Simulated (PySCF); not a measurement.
One of the candidates below gave these computed data.

All candidates are C7H15OP.

* Rotational structure: rotational constants A, B, C: 1.583, 1.122, 0.845 GHz [GFN2-xTB]
* NMR, other nuclei: isotropic shieldings of nuclei other than C and H, by class: 259 (1 O), 305 (1 P) ppm [GIAO PBE0/pcSseg-1]
* Dipole: 3.56 D [PBE0/pcSseg-1]
* 13C NMR: chemical shifts (computed TMS as zero) by class: 143.8 (1 C), 142.2 (1 C), 33.2 (1 C), 30.8 (1 C), 21.8 (1 C), 16.4 (1 C), 7.2 (1 C) ppm [GIAO PBE0/pcSseg-1]
* 1H NMR: chemical shifts (computed TMS as zero) by class: 6.90 (1 H), 6.67 (1 H), 6.26 (1 H), 1.80 (1 H), 1.72 (1 H), 1.64 (1 H), 1.56 (1 H), 1.37 (3 H), 1.26 (3 H), 1.24 (1 H), 1.19 (1 H) ppm [GIAO PBE0/pcSseg-1]

Electronic properties: PySCF, gas phase, density fitting. Levels stand in brackets. Isolated species at its GFN2-xTB geometry (one conformer only). GFN2-xTB frequencies show an imaginary mode (21i cm⁻¹), so this geometry is no minimum at that level. NMR classes are plain means over equivalent atoms (diastereotopic ones count apart unless rotation or inversion swaps them), as if these changed places fast.

Question: Which candidate is it?
A. `CC(=O)CP(C)C(C)C`
B. `CC(=O)CPCC(C)C`
C. `CC[P@H](=O)C1CCCC1`
D. `C=C[P@](=O)(CC)CCC`
E. `C=CP(COC)C(C)C`

Answer: D. It is `C=C[P@](=O)(CC)CCC`. Numbering: `[CH2:1]=[CH:2][P@:3](=[O:4])([CH2:5][CH3:6])[CH2:7][CH2:8][CH3:9]`. 7 carbons fall into 7 classes; from least to most shielded: terminal =CH2 carbon [C1] (143.8 ppm), alkene CH carbon [C2] (142.2 ppm), sp3 carbon bound to phosphorus [C7] (33.2 ppm), sp3 carbon bound to phosphorus [C5] (30.8 ppm), chain CH2 carbon [C8] (21.8 ppm), methyl carbon [C9] (16.4 ppm), methyl carbon [C6] (7.2 ppm). Hydrogen classes from least to most shielded: 1 H on a terminal =CH2 carbon, C1 (6.90 ppm), 1 H on a terminal =CH2 carbon, C1 (6.67 ppm), 1 H on an alkene CH carbon, C2 (6.26 ppm), 1 H on an sp3 carbon bound to phosphorus, C7 (1.80 ppm), 1 H on a chain CH2 carbon, C8 (1.72 ppm), 1 H on a chain CH2 carbon, C8 (1.64 ppm), 1 H on an sp3 carbon bound to phosphorus, C5 (1.56 ppm), 3 H on a methyl carbon, C6 (1.37 ppm, a mean of values up to 1.0 ppm apart in this geometry), 3 H on a methyl carbon, C9 (1.26 ppm, a mean of values up to 1.3 ppm apart in this geometry), 1 H on an sp3 carbon bound to phosphorus, C5 (1.24 ppm), 1 H on an sp3 carbon bound to phosphorus, C7 (1.19 ppm). The other shieldings belong to: 259 ppm, phosphoryl oxygen [O4]; 305 ppm, phosphoryl phosphorus [P3]. The optimised geometry has point group C1 and is an asymmetric top.

The others, at the same levels:
- `CC[P@H](=O)C1CCCC1` fails: its computed 13C shifts are 43.4 (1 C), 29.5 (1 C), 28.5 (1 C), 26.0 (1 C), 25.1 (1 C), 24.7 (1 C), 10.3 (1 C) ppm, 1H shifts are 6.45 (1 H), 2.77 (1 H), 1.97 (1 H), 1.79 (1 H), 1.79 (1 H), 1.76 (1 H), 1.71 (1 H), 1.71 (1 H), 1.50 (1 H), 1.42 (3 H), 1.32 (1 H), 1.26 (1 H), 1.16 (1 H) ppm and rotational constant A is 2.675 GHz (against 1.583 GHz).
- `C=CP(COC)C(C)C` fails: it has 6 carbon classes against 7; its computed 13C shifts are 148.4 (1 C), 139.0 (1 C), 73.0 (1 C), 63.2 (1 C), 27.3 (1 C), 20.7 (2 C) ppm, 1H shifts are 7.30 (1 H), 6.25 (1 H), 6.16 (1 H), 3.65 (2 H), 3.56 (3 H), 2.25 (1 H), 1.04 (6 H) ppm and rotational constant A is 1.496 GHz (against 1.583 GHz).
- `CC(=O)CP(C)C(C)C` fails: it has 6 carbon classes against 7; its computed 13C shifts are 210.4 (1 C), 51.1 (1 C), 40.3 (1 C), 32.0 (1 C), 21.6 (2 C), 14.0 (1 C) ppm, 1H shifts are 2.59 (2 H), 2.29 (3 H), 1.19 (1 H), 1.13 (6 H), 0.99 (3 H) ppm and rotational constant A is 2.505 GHz (against 1.583 GHz).
- `CC(=O)CPCC(C)C` fails: it has 6 carbon classes against 7; its computed 13C shifts are 213.6 (1 C), 37.7 (1 C), 36.9 (1 C), 32.9 (1 C), 32.2 (1 C), 25.8 (2 C) ppm, 1H shifts are 4.00 (1 H), 2.40 (2 H), 2.16 (3 H), 1.68 (1 H), 1.36 (2 H), 0.94 (6 H) ppm and rotational constant A is 2.058 GHz (against 1.583 GHz).

Each candidate is one conformer, not necessarily the lowest. The conformers computed, where there is a choice (atom-mapped SMILES and torsion angles):
- `[CH2:1]=[CH:2][P@:3](=[O:4])([CH2:5][CH3:6])[CH2:7][CH2:8][CH3:9]`: C1–C2–P3–O4 0°, C2–P3–C5–C6 180°, C2–P3–C7–C8 -57°, P3–C7–C8–C9 -68°
- `[CH2:1]=[CH:2][P:3]([CH2:4][O:5][CH3:6])[CH:7]([CH3:8])[CH3:9]`: C1–C2–P3–C4 -142°, C2–P3–C4–O5 -55°, P3–C4–O5–C6 180°, C2–P3–C7–C8 166°
- `[CH3:1][C:2](=[O:3])[CH2:4][P:5]([CH3:6])[CH:7]([CH3:8])[CH3:9]`: C1–C2–C4–P5 70°, C2–C4–P5–C6 66°, C4–P5–C7–C8 -168°
- `[CH3:1][C:2](=[O:3])[CH2:4][PH:5][CH2:6][CH:7]([CH3:8])[CH3:9]`: C1–C2–C4–P5 121°, C2–C4–P5–C6 -52°, C4–P5–C6–C7 -176°, P5–C6–C7–C8 -60°

The conformers of `CC[P@H](=O)C1CCCC1` aren't listed.

Timing: 5 timed runs behind this (PBE0/pcSseg-1 NMR shielding; inputs of 24 atoms) needed 50 s to 2.2 min of wall time each (median 63 s), on one thread of Arm Neoverse V1 or Intel Xeon Platinum 8488C (where recorded). Some hosts were shared with other jobs.
